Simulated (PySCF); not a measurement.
Species: C4H5N3.
Geometry (GFN2-xTB, Å), atoms numbered from 1 in this order:
```xyz
12
C4H5N3 angstrom
N     -2.7300   -0.5669    0.0034
C     -1.8228    0.2997   -0.1056
C     -0.3864    0.0876   -0.0279
C      0.6400    1.0533   -0.1471
C      1.8051    0.3460   -0.0007
N      1.4496   -0.9442    0.1898
N      0.1404   -1.1171    0.1762
H     -2.3707   -1.5085    0.1630
H     -2.1340    1.3275   -0.2771
H      0.5231    2.1039   -0.3147
H      2.8304    0.6550   -0.0169
H      2.0564   -1.7371    0.3316
```

Computed, not measured: PySCF, TDDFT CAM-B3LYP/def2-SVPD, vertical, gas phase, core orbitals frozen in the response.

Ground-to-excited transition dipoles (e·a0, same axes as the geometry; the sign carries no meaning), for the states with f of 0.002 or more among the lowest 7:

| state | E (hartree) | μx | μy | μz |
| --- | --- | --- | --- | --- |
| S1 | 0.1735 | 0.005 | -0.027 | -0.170 |
| S2 | 0.2186 | 1.216 | -0.146 | 0.060 |
| S3 | 0.2241 | 0.622 | 0.231 | -0.017 |
| S4 | 0.2295 | -0.004 | 0.024 | 0.150 |
| S5 | 0.2609 | -0.007 | 0.037 | 0.239 |
| S6 | 0.2692 | -0.004 | 0.020 | 0.127 |
| S7 | 0.2714 | -1.290 | -0.645 | 0.061 |

Work out the oscillator strengths.

f = (2/3) ΔE |μ|² with ΔE in hartree (27.2114 eV).

```tsv
state	|μ|² (au)	|μ| (D)	f
S1	0.030	0.44	0.003
S2	1.504	3.12	0.219
S3	0.441	1.69	0.066
S4	0.023	0.39	0.004
S5	0.059	0.62	0.010
S6	0.017	0.33	0.003
S7	2.084	3.67	0.377
```

What is the point group, and which symmetry does each of these states have?

Cs. From a totally symmetric ground state, an allowed state transforms like the component of the dipole operator along its μ. Polarised normal to the mirror plane, so A″: S1, S4, S5 and S6. Polarised in the mirror plane, so A′: S2, S3 and S7.

What angle do the transition dipoles of S5 and S7 make?

|cos θ| = |μa·μb| / (|μa| |μb|) = 0.00, so θ ≈ 90° (taken between 0 and 90°, since the signs are arbitrary).

What peak molar absorption coefficient would the strongest computed level give as a lone Gaussian band 0.4 eV wide at half height?

ε(max) = 2.175×10⁸ f / FWHM, with the width in cm⁻¹. S7: 2.175×10⁸ × 0.3770 / 3226 ≈ 25000 L mol⁻¹ cm⁻¹.

One conformer stands for the species.

Timing: the TDDFT CAM-B3LYP/def2-SVPD run behind this (12 atoms in its input) took 19 s (wall time) on one thread of AMD EPYC 9R45, with a peak memory of 0.77 GiB. The host was shared with other jobs.
